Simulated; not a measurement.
Results of a calculation; reference values are marked as such.
How relativity changes the ionisation of the californium ion Cf3+ ([Rn] 5f9) to Cf4+ ([Rn] 5f8). Spin-unpolarised spherical Kohn-Sham, BLYP, point nucleus unless stated (finite: rms radius 5.8435 fm), a radial shooting solver on a logarithmic mesh with Libxc functionals. A level marked "c x" has the speed of light scaled by that factor and shares open shells by 2j + 1; other Dirac levels either fill j = l - 1/2 first or share by 2j + 1.

[
 {"level": "non-rel.", "E(Cf3+) (hartree)": "-29821.2539", "E(Cf4+) (hartree)": "-29819.4606", "IE (eV)": "48.797", "HOMO": "5f", "<r> HOMO (bohr)": "1.044"},
 {"level": "scalar-rel.", "E(Cf3+) (hartree)": "-32945.4926", "E(Cf4+) (hartree)": "-32944.0008", "IE (eV)": "40.593", "HOMO": "5f", "<r> HOMO (bohr)": "1.126"},
 {"level": "scalar-rel., finite nucleus", "E(Cf3+) (hartree)": "-32912.6707", "E(Cf4+) (hartree)": "-32911.1783", "IE (eV)": "40.611", "HOMO": "5f", "<r> HOMO (bohr)": "1.126"},
 {"level": "Dirac, 2j+1 shares", "E(Cf3+) (hartree)": "-33108.9847", "E(Cf4+) (hartree)": "-33107.5076", "IE (eV)": "40.195", "HOMO": "5f7/2", "<r> HOMO (bohr)": "1.146"},
 {"level": "Dirac, low j first", "E(Cf3+) (hartree)": "-33109.1212", "E(Cf4+) (hartree)": "-33107.6819", "IE (eV)": "39.164", "HOMO": "5f7/2", "<r> HOMO (bohr)": "1.149"},
 {"level": "Dirac, 2j+1 shares, finite nucleus", "E(Cf3+) (hartree)": "-33075.3372", "E(Cf4+) (hartree)": "-33073.8593", "IE (eV)": "40.216", "HOMO": "5f7/2", "<r> HOMO (bohr)": "1.145"},
 {"level": "Dirac, c x 0.85", "E(Cf3+) (hartree)": "-35279.7540", "E(Cf4+) (hartree)": "-35278.3960", "IE (eV)": "36.952", "HOMO": "5f7/2", "<r> HOMO (bohr)": "1.206"},
 {"level": "Dirac, c x 1.5", "E(Cf3+) (hartree)": "-31035.1514", "E(Cf4+) (hartree)": "-31033.4986", "IE (eV)": "44.976", "HOMO": "5f7/2", "<r> HOMO (bohr)": "1.082"},
 {"level": "Dirac, c x 100", "E(Cf3+) (hartree)": "-29821.4976", "E(Cf4+) (hartree)": "-29819.7044", "IE (eV)": "48.796", "HOMO": "5f7/2", "<r> HOMO (bohr)": "1.044"}
]

NIST Atomic Spectra Database: 37.7 eV (semi-empirical). The relativistic part of the total energy of Cf3+ is -3254 hartree (Dirac, 2j+1 shares, finite nucleus), 11 % of the non-relativistic value. Spin polarisation and multiplet splitting of open shells are left out at every level.

Beside tabulated values, note that relativity, absent from the non-relativistic runs, is large for the heavy elements, and spin-unpolarised runs miss the spin-polarisation part of the exchange energy of open shells, and scalar-relativistic runs lack spin-orbit coupling.

Cost: 18 timed runs behind this took 0.13 to 0.21 s of wall time each (median 0.2 s), on one thread of Arm Neoverse V2. The hosts were shared, so the times are rough.
